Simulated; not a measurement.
Results of a calculation; reference values are marked as such.
The molybdenum ion Mo7+, configuration [Ar] 3d10 4s2 4p5 (the NIST ground configuration).

Code: a radial shooting solver on a logarithmic mesh with Libxc functionals. Model: scalar-relativistic Kohn-Sham, r2SCAN, spin-polarised, spherical densities, finite nucleus; open shells are filled with parallel spins first (spin-orbit coupling, left out, can overturn this in heavy ions); meta-GGA in the generalised Kohn-Sham scheme; Fermi nuclear charge, rms radius 4.4091 fm.

Energy parts (eV):
| part | energy |
|---|---|
| total | -109847.081 |
| kinetic | 113280.739 |
| electron-nucleus | -260894.275 |
| Hartree | 41044.689 |
| exchange-correlation | -3278.235 |

Orbitals (lengths in bohr, moments of r in powers of bohr; r(max) is where P^2 peaks):
orbital  occ.  eigenvalue (eV)   r(max)
1s up       1        -19976.92  0.02287
1s down     1        -19976.62  0.02287
2s up       1        -2929.038   0.1295
2s down     1        -2928.969   0.1295
2p up       3        -2627.894   0.1036
2p down     3        -2627.665   0.1036
3s up       1        -593.9600   0.3826
3s down     1        -593.7296   0.3827
3p up       3        -494.2433   0.3764
3p down     3        -493.9486   0.3765
3d up       5        -332.6759   0.3227
3d down     5        -332.3388   0.3228
4s up       1        -166.8302   0.9666
4s down     1        -164.9543   0.9663
4p up       3        -137.7983    1.029
4p down     2        -135.9839    1.029

The highest occupied level is 4p down at -135.98 eV. The spin density at the nucleus is 0.4367 e/bohr^3 (1s -0.7940, 2s 0.3419, 3s 0.6561, 4s 0.2327). For comparison, the ionisation energy in NIST's Atomic Spectra Database is 144 eV (measured). In exact Kohn-Sham theory the highest level is minus the ionisation energy, but local and semilocal functionals leave it too shallow, through self-interaction and a potential that decays too fast; potentials with the right tail come closer. Summed over all electrons, <r^2> = 13.62 bohr^2, which gives a Langevin (diamagnetic) susceptibility term of -10.8 x 10^-6 cm^3/mol. Spin moment in Bohr magnetons: 1.

Cost: the calculation behind this needed 0.14 s of wall time on one thread (processor not recorded).
